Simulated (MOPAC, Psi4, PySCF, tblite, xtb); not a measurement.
Dimer ClF ··· H2Se (SMILES FCl and [SeH2]) at R = 4.26 Å between the centres of mass, closest contact 3.98 Å (a random orientation, not optimised). Geometry in Å and degrees:

```
Se
H 1 1.4704
H 1 1.4704 2 91.29
Cl 1 3.9846 2 150.22 3 -131.26
F 4 1.6409 1 112.79 2 -113.01
```

- GFN2-xTB (tblite)
- SAPT0/jun-cc-pVDZ, frozen core (Psi4)
- BLYP/def2-TZVP, counterpoise-corrected (Psi4)
- BLYP-D3(BJ)/def2-TZVP, counterpoise-corrected (Psi4)
- PBE/def2-TZVP, counterpoise-corrected (Psi4)
- PBE-D3(BJ)/def2-TZVP, counterpoise-corrected (Psi4)
- wB97M-V/def2-TZVP, counterpoise-corrected (Psi4)
- HF/aug-cc-pVTZ, counterpoise-corrected (Psi4)
- MP2/aug-cc-pVTZ = DF-MP2/aug-cc-pVTZ, frozen core, counterpoise-corrected (Psi4 1.11)
- SCS-MP2/aug-cc-pVTZ = DF-SCS-MP2/aug-cc-pVTZ, frozen core, counterpoise-corrected in Psi4
- PM3, restricted, heats of formation (MOPAC)
- PM7, restricted, heats of formation (MOPAC)
- GFN1-xTB (xtb)
- RKS-B3LYP/6-31G* = restricted B3LYP/6-31G*, spherical d, no counterpoise correction run with PySCF 2.14.0
- RMP2/6-31G* = restricted MP2 (frozen core)/6-31G*, spherical d, no counterpoise correction (PySCF)
- RKS-BP86/6-31G* = restricted BP86/6-31G*, spherical d, no counterpoise correction (PySCF 2.14.0)
- RHF/LANL2DZ = restricted Hartree-Fock/LANL2DZ, with its core potentials past Ne, no counterpoise correction run with PySCF

Task: What interaction energy does each level give?

Result: 
| method | E_int / kJ/mol |
|---|---|
| GFN2-xTB | -3.87 |
| PBE-D3(BJ)/def2-TZVP | -3.82 |
| BLYP-D3(BJ)/def2-TZVP | -3.52 |
| PM3 | -2.72 |
| MP2/aug-cc-pVTZ | -2.70 |
| wB97M-V/def2-TZVP | -2.48 |
| PM7 | -2.29 |
| RMP2/6-31G* | -1.90 |
| PBE/def2-TZVP | -1.81 |
| SCS-MP2/aug-cc-pVTZ | -1.80 |
| GFN1-xTB | -1.45 |
| SAPT0/jun-cc-pVDZ | -0.99 |
| RKS-B3LYP/6-31G* | -0.62 |
| RKS-BP86/6-31G* | 0.19 |
| RHF/LANL2DZ | 0.44 |
| BLYP/def2-TZVP | 0.76 |
| HF/aug-cc-pVTZ | 1.18 |
